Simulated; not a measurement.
`CC[SiH2]S` + NH₃ → `CC[SiH2]N` + H₂S  (ligand exchange at the Si–S bond)

Calculated with an electronic-structure code (gas phase, PBE0-D4/def2-TZVP geometries, no zero-point term in ΔE). CBS: MP2 limit from def2 TZ/QZ plus the TZ coupled-cluster correction, frozen cores. This one scheme is used for every species. DFT in def2-TZVPP. HSE06 is defined as in plane-wave codes. One conformer a species, not always the lowest.

| level | ΔE (kJ/mol) |
| --- | --- |
| HSE06-D4 | 21.1 |
| MP2/CBS(def2) | 18.4 |

**Question.** What does CCSD(T)/CBS give? (An estimate is asked.)

**Answer.** The calculation gave: +15.8 kJ/mol. The listed levels differ from it by 5.3, 2.6 kJ/mol.

Largest T1 diagnostic among the species: 0.010.

In def2-TZVPP, CCSD(T) changes the Hartree–Fock value by +8.4 kJ/mol (the triples alone add +2.4 kJ/mol) and MP2 changes it by +11.0 kJ/mol. At CCSD(T), def2-SVP lies −5.1 kJ/mol from the extrapolated value and def2-TZVPP −2.5 kJ/mol.

CCSD(T)/CBS has its own doubt, a few kJ/mol and more with outer-core shells, so smaller differences from it don't rank the levels.

Wall-clock times of runs on species here: PBE0-D4/def2-TZVP vibrational analysis (4 runs), 2.9 s to 2.6 min each. They ran on 2 to 4 threads of various AMD EPYC, Arm Neoverse and Intel Xeon processors (where recorded). Some shared hosts; development build.
